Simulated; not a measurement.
Consider the ligand exchange at the Si–O bond: `FCB(Cl)O[SiH3]` + `[CH3][In]([NH2])[OH]` → `[CH3][In]([NH2])[O][SiH3]` + `OB(Cl)CF`.

Calculated with an electronic-structure code (gas phase, PBE0-D4/def2-TZVP geometries, no zero-point term in ΔE). CBS: MP2 limit from def2 TZ/QZ plus the TZ coupled-cluster correction, frozen cores. DFT in def2-TZVPP. Elements past krypton have def2 core potentials. For In outer-core shells are correlated without core-valence functions, which leaves a few kJ/mol of doubt a bond. Each species was taken in one conformer, which may not be the lowest.

(1) Is it downhill or uphill in electronic energy at CCSD(T)/CBS, and by how much? (Estimate.)

(2) What do these levels give: PBE-D4, PBE0, CCSD/def2-TZVPP, HF/def2-QZVPP, SCS-MP2/def2-QZVPP, CCSD/CBS(def2)? (Estimate.)

Largest T1 diagnostic among the species: 0.015.

Results:

(1) The program gave: Downhill: ΔE = -3.0 kcal/mol.

(2) Computed: PBE-D4 -2.8, PBE0 -3.4, CCSD/def2-TZVPP -3.5, HF/def2-QZVPP -3.3, SCS-MP2/def2-QZVPP -3.0, CCSD/CBS(def2) -3.0 kcal/mol.

Wall-clock times of runs on species here: CCSD(T)/def2-TZVPP single point (4 runs), 4.3 s to 3.9 min each. They ran on 2 to 4 threads of AMD EPYC 7R13 or Arm Neoverse V2, plus one NVIDIA H100 GPU for one of the runs. Shared hosts and GPUs; development build.
